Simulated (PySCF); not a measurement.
# A series of derivatives of C1C[SiH2]N[SiH2]1

Parent skeleton `[CH2:1]1[CH2:2][SiH2:3][NH:4][SiH2:5]1`; one hydrogen on atom 4 is replaced by X. Hydrogens on one atom are averaged.

One averaged value for each set of equivalent atoms, non-relativistic Hamiltonian, isolated molecule, one computed conformer. NMR shieldings at PBE0/pcSseg-1/GIAO; GFN2-xTB geometry; PySCF 2.14.0 with density-fitted response routines.

Shifts are taken against calculated references (same method and geometry level): TMS for 13C (σref 186.93) and 29Si (σref 349.16) and 1H (σref 31.72); 15N (σref 267.73) against NH3.

Parent (X = H): C1/C2 7.7, Si3/Si5 -21.6, N4 7.7, H(C1)/H(C2) 1.15, H(Si3)/H(Si5) 4.99 ppm. Effects are Δδ = δ(X) − δ(H), positive for deshielding.

(1) Give Δδ (ppm) for X = CH3, allyl, CHO, CH2CF3, nPr, vinyl, cBu, iPr.

(2) Which position responds most, and to which substituents?

Answers

(1) 
| X | SMILES | C1/C2 | Si3/Si5 | N4 | H(C1)/H(C2) | H(Si3)/H(Si5) |
| --- | --- | --- | --- | --- | --- | --- |
| CH3 | CN1[SiH2]CC[SiH2]1 | +0.9 | +4.8 | +1.7 | +0.03 | -0.13 |
| allyl | C=CCN1[SiH2]CC[SiH2]1 | +0.4 | +0.7 | +19.5 | +0.05 | -0.10 |
| CHO | O=CN1[SiH2]CC[SiH2]1 | -0.5 | -6.0 | +118.3 | +0.01 | -0.02 |
| CH2CF3 | FC(F)(F)CN1[SiH2]CC[SiH2]1 | +1.1 | +7.9 | +5.9 | +0.08 | -0.03 |
| nPr | CCCN1[SiH2]CC[SiH2]1 | +1.1 | +0.9 | +22.0 | +0.04 | -0.08 |
| vinyl | C=CN1[SiH2]CC[SiH2]1 | -0.7 | -1.5 | +64.7 | +0.03 | -0.07 |
| cBu | C1CC(N2[SiH2]CC[SiH2]2)C1 | +0.0 | -5.5 | +38.3 | -0.02 | -0.16 |
| iPr | CC(C)N1[SiH2]CC[SiH2]1 | -0.4 | -6.1 | +35.1 | -0.03 | -0.07 |

(2) N4: from +1.7 ppm with CH3 to +118.3 ppm with CHO.

Experimental scales use liquid or dissolved standards, which lie at an offset from isolated NH3 (liquid NH3: subtract about 20 ppm).

Time and hardware: 9 timed runs behind this (PBE0/pcSseg-1 NMR shielding; inputs of 14 to 24 atoms) took 16 to 78 s of wall time each (median 39 s), on one thread of Arm Neoverse V1 or Arm Neoverse V2 (where recorded). Some hosts were shared, so the times are rough.
